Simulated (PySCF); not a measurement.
This PySCF input asks for the NMR shieldings of `C(C(=C)Br)[O+](C)[AlH3-]`, C4H10AlBrO; the geometry comes from GFN2-xTB.

```python
import basis_set_exchange as bse
import numpy as np
from pyscf import gto, dft
from pyscf.prop import nmr

atoms = """
C     0.989616   -0.139915    1.856676
C     1.615272   -0.219816    0.698849
Br    3.393409   -0.902169    0.569566
C     1.049382    0.235290   -0.619708
O    -0.354046    0.115512   -0.670982
C    -0.831905   -1.194220   -0.894237
Al   -1.672295    1.374609   -0.189201
H     1.438573   -0.462201    2.779208
H    -0.012087    0.264669    1.901412
H     1.505477   -0.313498   -1.453342
H     1.255408    1.305014   -0.745935
H    -0.521924   -1.554235   -1.879025
H    -1.919652   -1.126404   -0.854932
H    -0.482065   -1.879870   -0.118903
H    -0.664035    2.560880    0.054164
H    -2.518866    1.318740   -1.512711
H    -2.277262    0.629643    1.069191
"""
names = dict.fromkeys(["C", "Br", "O", "Al", "H"], "pcSseg-1")
basis = {el: gto.basis.parse(bse.get_basis(n, elements=[el], fmt="nwchem")) for el, n in names.items()}
mol = gto.M(atom=atoms, basis=basis, charge=0, verbose=0)
mf = dft.RKS(mol, xc="PBE0")
mf.grids.level = 2
mf.grids.alignment = dft.numint.BLKSIZE   # the property module wants whole blocks of grid points
mf.conv_tol = 1e-9
mf.kernel()

calc = nmr.RKS(mf)   # GIAO
C = mf.mo_coeff
Co = C[:, mf.mo_occ > 0]
resp = mf.gen_response(singlet=True, hermi=2)
def vind(x):   # induced exchange potential for any number of trial vectors
    d = np.einsum("pi,xij,qj->xpq", C, 2 * x.reshape(-1, C.shape[1], Co.shape[1]), Co, optimize=True)
    return np.einsum("xpq,pi,qj->xij", resp(d - d.transpose(0, 2, 1)), C, Co, optimize=True).ravel()
mo1, _ = nmr.rhf.solve_mo1(calc, with_cphf=vind)
sigma = calc.kernel(mo1)
for i, s in enumerate(sigma):   # ppm
    print("%2d %-2s %9.2f" % (i, mol.atom_pure_symbol(i), np.trace(s) / 3))
```

**Question.** What are the results?

**Answer.** 
```
 0 C      56.50
 1 C      41.87
 2 Br   1985.82
 3 C     106.22
 4 O     312.27
 5 C     126.74
 6 Al    403.19
 7 H      25.36
 8 H      24.90
 9 H      27.72
10 H      26.29
11 H      28.33
12 H      27.47
13 H      27.79
14 H      27.58
15 H      27.37
16 H      27.29
```

These numbers come from an equivalent density-fitted implementation of the same equations, which agrees with the script to about 0.01 ppm for H and up to a few tenths of a ppm for heavy atoms, so last digits may differ.

Relativistic effects, spin–orbit coupling among them, are left out; they matter for Br and for the light atoms bonded to it.

Size and cost of the density-fitted run: 200 basis functions, 30 s wall time on 1 thread of an Arm Neoverse V2, shared host; peak memory 0.84 GiB.
